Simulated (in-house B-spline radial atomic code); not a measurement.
Orbital energies and mean radii along the 50-electron series, configuration [Kr] 4d10 4f4. The effective charge is n√(-2ε), a non-relativistic measure. Computed with an all-electron radial atomic-structure program (B-spline basis): Dirac-Hartree-Fock, average of the configuration, finite nuclei.

For ions that NIST doesn't list, the configuration is carried over from the isoelectronic series.

```tsv
ion	Z	energy of 4p3/2 (Eh)	mean radius of 4p3/2 (bohr)	energy of 3d5/2 (Eh)	mean radius of 3d5/2 (bohr)	energy of 4f5/2 (Eh)	mean radius of 4f5/2 (bohr)	effective charge of 4p3/2
Np43+	93	-99.856	0.32648	-202.5	0.1374	-76.356	0.29836	56.528
Pu44+	94	-103.61	0.32148	-209.24	0.13559	-79.599	0.29312	57.581
Am45+	95	-107.43	0.31662	-216.09	0.13383	-82.905	0.28806	58.634
Cm46+	96	-111.33	0.3119	-223.06	0.13211	-86.276	0.28318	59.687
Bk47+	97	-115.29	0.3073	-230.13	0.13044	-89.71	0.27847	60.74
Cf48+	98	?	?	?	?	?	?	?
Es49+	99	-123.43	0.29848	-244.61	0.12721	-96.77	0.2695	62.848
Fm50+	100	-127.61	0.29425	-252.02	0.12565	-100.4	0.26524	63.902
Md51+	101	?	?	?	?	?	?	?
No52+	102	?	?	?	?	?	?	?
Lr53+	103	-140.57	0.28218	-274.89	0.1212	-111.66	0.25322	67.068
Rf54+	104	-145.03	0.27836	-282.73	0.11978	-115.54	0.24945	68.124
Db55+	105	-149.56	0.27463	-290.68	0.11839	-119.49	0.2458	69.181
Sg56+	106	-154.17	0.27099	-298.74	0.11704	-123.5	0.24225	70.238
Bh57+	107	-158.85	0.26744	-306.91	0.11571	-127.57	0.2388	71.296
Hs58+	108	-163.6	0.26397	-315.19	0.11441	-131.71	0.23545	72.354
Mt59+	109	-168.42	0.26058	-323.58	0.11314	-135.91	0.23219	73.413
Ds60+	110	-173.32	0.25727	-332.08	0.1119	-140.18	0.22902	74.473
```

Problem. Fill in the row of Cf48+.

Solution. energy of 4p3/2 (Eh): -119.33; mean radius of 4p3/2 (bohr): 0.30283; energy of 3d5/2 (Eh): -237.32; mean radius of 3d5/2 (bohr): 0.12881; energy of 4f5/2 (Eh): -93.208; mean radius of 4f5/2 (bohr): 0.27391; effective charge of 4p3/2: 61.794.

Problem. Fill in the row of Md51+.

Solution. energy of 4p3/2 (Eh): -131.86; mean radius of 4p3/2 (bohr): 0.29012; energy of 3d5/2 (Eh): -259.53; mean radius of 3d5/2 (bohr): 0.12413; energy of 4f5/2 (Eh): -104.09; mean radius of 4f5/2 (bohr): 0.2611; effective charge of 4p3/2: 64.957.

Problem. Fill in the row of No52+.

Solution. energy of 4p3/2 (Eh): -136.18; mean radius of 4p3/2 (bohr): 0.2861; energy of 3d5/2 (Eh): -267.15; mean radius of 3d5/2 (bohr): 0.12265; energy of 4f5/2 (Eh): -107.84; mean radius of 4f5/2 (bohr): 0.2571; effective charge of 4p3/2: 66.012.

Problem. How does the screening of 4p3/2 change?

Solution. Z less the effective charge goes from 36.47 at Z = 93 to 35.53 at Z = 110; as the effective charge is taken from the energy by the non-relativistic formula, relativistic binding enters this too.

Time and hardware: 18 timed runs behind this took 0.54 to 1.5 s of wall time each (median 0.77 s), on one thread (processor not recorded).
